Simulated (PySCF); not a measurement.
C₄H₁₂N₂Sb, doublet, at a GFN2-xTB geometry (the spin is typed, not shown lowest) (all electrons, no relativity); PBE0/STO-3G (PySCF).

Here is a job for PySCF.
```python
from pyscf import gto, scf, dft

mol = gto.Mole()
mol.atom = '''
    Sb    0.23764680   -0.09261147    0.77843802
    N    -0.52305611    1.56822298   -0.16899013
    C    -0.73621053    1.60312201   -1.58608888
    C    -0.18680246    2.84829050    0.38618458
    H    -1.57698239    2.26545250   -1.81429636
    H     0.14248226    1.97216852   -2.13270682
    H    -0.97408735    0.59766838   -1.92268459
    H     0.72834947    3.26937282   -0.05140883
    H    -1.00165608    3.55544295    0.20457249
    H    -0.04366713    2.75342243    1.46142684
    N    -0.20021421   -1.32754175   -0.84810534
    C    -0.78307819   -2.59928286   -0.49728625
    C     0.87981648   -1.50517900   -1.79027345
    H    -1.21864367   -3.05064239   -1.39312358
    H    -0.05339321   -3.31042188   -0.08556942
    H    -1.57529242   -2.44540605    0.23285111
    H     1.65872818   -2.18868820   -1.42397002
    H     0.48088329   -1.92113436   -2.72027085
    H     1.33383221   -0.54052244   -2.01070625
'''
mol.basis = 'sto-3g'
mol.spin = 1
mol.verbose = 4
mol.build()

mf = dft.UKS(mol)
mf.xc = 'pbe0'
mf.init_guess = 'huckel'
mf.kernel()
mf.analyze()
```

Predict the main parts of the log of this PySCF run.


```
PySCF version 2.14.0

[INPUT] verbose = 4
[INPUT] num. atoms = 19
[INPUT] num. electrons = 101
[INPUT] charge = 0
[INPUT] spin (= nelec alpha-beta = 2S) = 1
[INPUT] symmetry False subgroup None
[INPUT] Mole.unit = angstrom
[INPUT] Symbol           X                Y                Z      unit          X                Y                Z       unit  Magmom
[...]
nuclear repulsion = 726.122164919042
number of shells = 41
number of NR pGTOs = 207
number of NR cGTOs = 69
basis = sto-3g
ecp = {}

******** <class 'pyscf.dft.uks.UKS'> ********
method = UKS
initial guess = huckel
damping factor = 0
level_shift factor = 0
DIIS = <class 'pyscf.scf.diis.CDIIS'>
diis_start_cycle = 1
diis_space = 8
diis_damp = 0
SCF conv_tol = 1e-09
SCF conv_tol_grad = None
SCF max_cycles = 50
direct_scf = True
direct_scf_tol = 1e-13
number electrons alpha = 51  beta = 50
XC library pyscf.dft.libxc version 7.1.2
    S. Lehtola, C. Steigemann, M. J. T. Oliveira, and M. A. L. Marques,  SoftwareX 7, 1–5 (2018)
XC functionals = pbe0
    C. Adamo and V. Barone,  J. Chem. Phys. 110, 6158 (1999)
    M. Ernzerhof and G. E. Scuseria,  J. Chem. Phys. 110, 5029 (1999)
radial grids:
    Treutler-Ahlrichs [JCP 102, 346 (1995); DOI:10.1063/1.469408] (M4) radial grids

becke partition: Becke, JCP 88, 2547 (1988); DOI:10.1063/1.454033
pruning grids: <function nwchem_prune>
grids dens level: 3
symmetrized grids: False
atomic radii adjust function: <function treutler_atomic_radii_adjust>
small_rho_cutoff = 0
Set gradient conv threshold to 3.16228e-05
Initial guess from on-the-fly Huckel, doi:10.1021/acs.jctc.8b01089.
Spherically averaged atomic HF for {'N', 'H', 'C', 'Sb'}

******** <class 'pyscf.scf.atom_hf.AtomSphAverageRHF'> ********
method = AtomSphAverageRHF
initial guess = minao
damping factor = 0
level_shift factor = 0
DIIS = <class 'pyscf.scf.diis.CDIIS'>
diis_start_cycle = 1
diis_space = 8
diis_damp = 0
SCF conv_tol = 1e-09
SCF conv_tol_grad = None
SCF max_cycles = 50
direct_scf = True
direct_scf_tol = 1e-13
atom = Sb
Set gradient conv threshold to 3.16228e-05
Initial guess from minao.
init E= -6232.47098772988
cycle= 1 E= -6251.03251820213  delta_E= -18.6  |g|=    0  |ddm|= 0.424
cycle= 2 E= -6251.03452761031  delta_E= -0.00201  |g|=    0  |ddm|= 0.0428
cycle= 3 E= -6251.03453126385  delta_E= -3.65e-06  |g|=    0  |ddm|= 0.00187
cycle= 4 E= -6251.03453126394  delta_E= -9.46e-11  |g|=    0  |ddm|= 9.37e-06
Extra cycle  E= -6251.03453126394  delta_E= -1.82e-12  |g|=    0  |ddm|= 7.6e-09
Atomic HF for atom  Sb  converged. SCF energy = -6251.03453126394

******** <class 'pyscf.scf.atom_hf.AtomSphAverageRHF'> ********
method = AtomSphAverageRHF
initial guess = minao
damping factor = 0
level_shift factor = 0
DIIS = <class 'pyscf.scf.diis.CDIIS'>
diis_start_cycle = 1
diis_space = 8
diis_damp = 0
SCF conv_tol = 1e-09
SCF conv_tol_grad = None
SCF max_cycles = 50
direct_scf = True
direct_scf_tol = 1e-13
atom = N
Set gradient conv threshold to 3.16228e-05
Initial guess from minao.
init E= -53.063778033402
cycle= 1 E= -53.0852289821519  delta_E= -0.0215  |g|=    0  |ddm|= 0.0262
cycle= 2 E= -53.0852289821519  delta_E= 7.11e-15  |g|=    0  |ddm|= 5.44e-16
Extra cycle  E= -53.0852289821519  delta_E= 7.11e-15  |g|=    0  |ddm|= 4.71e-16
Atomic HF for atom  N  converged. SCF energy = -53.0852289821519

******** <class 'pyscf.scf.atom_hf.AtomSphAverageRHF'> ********
method = AtomSphAverageRHF
initial guess = minao
damping factor = 0
level_shift factor = 0
DIIS = <class 'pyscf.scf.diis.CDIIS'>
diis_start_cycle = 1
diis_space = 8
diis_damp = 0
SCF conv_tol = 1e-09
SCF conv_tol_grad = None
SCF max_cycles = 50
direct_scf = True
direct_scf_tol = 1e-13
atom = C
Set gradient conv threshold to 3.16228e-05
Initial guess from minao.
init E= -36.7517431777338
cycle= 1 E= -36.7619269638614  delta_E= -0.0102  |g|=    0  |ddm|= 0.0245
cycle= 2 E= -36.7619269638615  delta_E= -2.13e-14  |g|=    0  |ddm|= 1.91e-15
Extra cycle  E= -36.7619269638615  delta_E=    0  |g|=    0  |ddm|=    0
Atomic HF for atom  C  converged. SCF energy = -36.7619269638615

******** 1 electron system ********
Atomic HF for atom  H  converged. SCF energy = -0.466581849557275

tot grids = 223936
init E= -6510.11744258364
cycle= 1 E= -6514.28306038858  delta_E= -4.17  |g|= 2.55  |ddm|= 8.02
cycle= 2 E= -6515.42813673075  delta_E= -1.15  |g|= 1.98  |ddm|=  6.3
cycle= 3 E= -6518.54869050327  delta_E= -3.12  |g|= 0.387  |ddm|= 3.83
cycle= 4 E= -6518.62829007455  delta_E= -0.0796  |g|= 0.228  |ddm|= 1.08
cycle= 5 E= -6518.66507241959  delta_E= -0.0368  |g|= 0.0598  |ddm|= 0.426
cycle= 6 E= -6518.6674756339  delta_E= -0.0024  |g|= 0.0152  |ddm|= 0.118
cycle= 7 E= -6518.66765348701  delta_E= -0.000178  |g|= 0.00341  |ddm|= 0.0276
cycle= 8 E= -6518.66766545659  delta_E= -1.2e-05  |g|= 0.0013  |ddm|= 0.00991
cycle= 9 E= -6518.66766707343  delta_E= -1.62e-06  |g|= 0.000294  |ddm|= 0.00322
cycle= 10 E= -6518.66766717513  delta_E= -1.02e-07  |g|= 9.38e-05  |ddm|= 0.000938
cycle= 11 E= -6518.66766719056  delta_E= -1.54e-08  |g|= 2.58e-05  |ddm|= 0.000396
cycle= 12 E= -6518.66766719202  delta_E= -1.46e-09  |g|= 6.08e-06  |ddm|= 0.000142
cycle= 13 E= -6518.66766719205  delta_E= -2.91e-11  |g|= 2.68e-06  |ddm|= 3.06e-05
Extra cycle  E= -6518.66766719208  delta_E= -3.18e-11  |g|= 3.04e-06  |ddm|= 1.18e-05
converged SCF energy = -6518.66766719208  <S^2> = 0.75163875  2S+1 = 2.0016381
**** SCF Summaries ****
Total Energy =                       -6518.667667192080444
Nuclear Repulsion Energy =             726.122164919041893
One-electron Energy =               -10441.921971029667475
Two-electron Energy =                 3197.132138918544570
Two-electron Coulomb Energy =         3403.170702603519658
DFT Exchange-Correlation Energy =     -206.038563684975145
**** MO energy ****
                             alpha | beta                alpha | beta
[...]
To work with the spin densities directly, `use mulliken_meta_spin()` only printing them here.

 ** Mulliken spin pop alpha/beta on meta-lowdin orthogonal AOs **
 ** Mulliken Spin Density (per AO)  **
spin_pop of  0 Sb 1s        0.00000
spin_pop of  0 Sb 2s        0.00000
spin_pop of  0 Sb 3s        0.00000
spin_pop of  0 Sb 4s        0.00001
spin_pop of  0 Sb 5s        0.01345
spin_pop of  0 Sb 2px       0.00000
spin_pop of  0 Sb 2py       0.00000
spin_pop of  0 Sb 2pz       0.00000
spin_pop of  0 Sb 3px       0.00001
spin_pop of  0 Sb 3py       0.00000
spin_pop of  0 Sb 3pz       0.00000
spin_pop of  0 Sb 4px       0.00043
spin_pop of  0 Sb 4py       0.00001
spin_pop of  0 Sb 4pz       0.00005
spin_pop of  0 Sb 5px       0.59289
spin_pop of  0 Sb 5py       0.03047
spin_pop of  0 Sb 5pz       0.07899
spin_pop of  0 Sb 3dxy     -0.00000
spin_pop of  0 Sb 3dyz     -0.00000
spin_pop of  0 Sb 3dz^2    -0.00000
spin_pop of  0 Sb 3dxz     -0.00000
spin_pop of  0 Sb 3dx2-y2    0.00000
spin_pop of  0 Sb 4dxy     -0.00002
spin_pop of  0 Sb 4dyz     -0.00007
spin_pop of  0 Sb 4dz^2    -0.00002
spin_pop of  0 Sb 4dxz     -0.00003
spin_pop of  0 Sb 4dx2-y2    0.00002
spin_pop of  1 N 1s       -0.00000
spin_pop of  1 N 2s        0.01313
spin_pop of  1 N 2px       0.22664
spin_pop of  1 N 2py       0.00244
spin_pop of  1 N 2pz       0.02082
spin_pop of  2 C 1s        0.00000
spin_pop of  2 C 2s       -0.00195
spin_pop of  2 C 2px      -0.00382
spin_pop of  2 C 2py      -0.00110
spin_pop of  2 C 2pz      -0.00705
spin_pop of  3 C 1s        0.00000
spin_pop of  3 C 2s       -0.00197
spin_pop of  3 C 2px      -0.00339
spin_pop of  3 C 2py      -0.00596
spin_pop of  3 C 2pz      -0.00190
spin_pop of  4 H 1s        0.00534
spin_pop of  5 H 1s        0.01285
spin_pop of  6 H 1s        0.00066
spin_pop of  7 H 1s        0.01152
spin_pop of  8 H 1s        0.00448
spin_pop of  9 H 1s        0.00095
spin_pop of  10 N 1s        0.00000
spin_pop of  10 N 2s        0.00060
spin_pop of  10 N 2px       0.00956
spin_pop of  10 N 2py      -0.00074
spin_pop of  10 N 2pz      -0.00797
spin_pop of  11 C 1s        0.00000
spin_pop of  11 C 2s        0.00062
spin_pop of  11 C 2px      -0.00011
spin_pop of  11 C 2py       0.00063
spin_pop of  11 C 2pz       0.00021
spin_pop of  12 C 1s        0.00000
spin_pop of  12 C 2s        0.00258
spin_pop of  12 C 2px       0.00103
spin_pop of  12 C 2py       0.00134
spin_pop of  12 C 2pz       0.00192
spin_pop of  13 H 1s        0.00216
spin_pop of  14 H 1s        0.00085
spin_pop of  15 H 1s       -0.00039
spin_pop of  16 H 1s        0.00048
spin_pop of  17 H 1s       -0.00036
spin_pop of  18 H 1s       -0.00029
 ** Mulliken Spin Density (per atom)  **
spin density of  0 Sb =      0.71620
spin density of  1 N =      0.26302
spin density of  2 C =     -0.01391
spin density of  3 C =     -0.01321
spin density of  4 H =      0.00534
spin density of  5 H =      0.01285
spin density of  6 H =      0.00066
spin density of  7 H =      0.01152
spin density of  8 H =      0.00448
spin density of  9 H =      0.00095
spin density of  10 N =      0.00144
spin density of  11 C =      0.00136
spin density of  12 C =      0.00686
spin density of  13 H =      0.00216
spin density of  14 H =      0.00085
spin density of  15 H =     -0.00039
spin density of  16 H =      0.00048
spin density of  17 H =     -0.00036
spin density of  18 H =     -0.00029
 ** Mulliken pop alpha/beta on meta-lowdin orthogonal AOs **
 ** Mulliken pop       alpha | beta **
In total            51.00000 | 50.00000
 ** Mulliken atomic charges   ( Nelec_alpha | Nelec_beta ) **
charge of  0Sb =      0.30344  (    25.70638     24.99018 )
charge of  1N =     -0.22265  (     3.74284      3.47982 )
charge of  2C =     -0.09543  (     3.04076      3.05467 )
charge of  3C =     -0.08671  (     3.03675      3.04996 )
charge of  4H =      0.04689  (     0.47923      0.47389 )
charge of  5H =      0.03753  (     0.48766      0.47481 )
charge of  6H =      0.06890  (     0.46588      0.46522 )
charge of  7H =      0.04039  (     0.48556      0.47405 )
charge of  8H =      0.04801  (     0.47824      0.47375 )
charge of  9H =      0.05298  (     0.47398      0.47304 )
charge of  10N =     -0.26599  (     3.63371      3.63227 )
charge of  11C =     -0.08955  (     3.04545      3.04409 )
charge of  12C =     -0.08983  (     3.04835      3.04149 )
charge of  13H =      0.04504  (     0.47856      0.47640 )
charge of  14H =      0.03182  (     0.48452      0.48366 )
charge of  15H =      0.05082  (     0.47439      0.47478 )
charge of  16H =      0.03232  (     0.48408      0.48360 )
charge of  17H =      0.04449  (     0.47757      0.47793 )
charge of  18H =      0.04754  (     0.47609      0.47637 )
Dipole moment(X, Y, Z, Debye):  0.54711,  0.37279, -0.68646
```
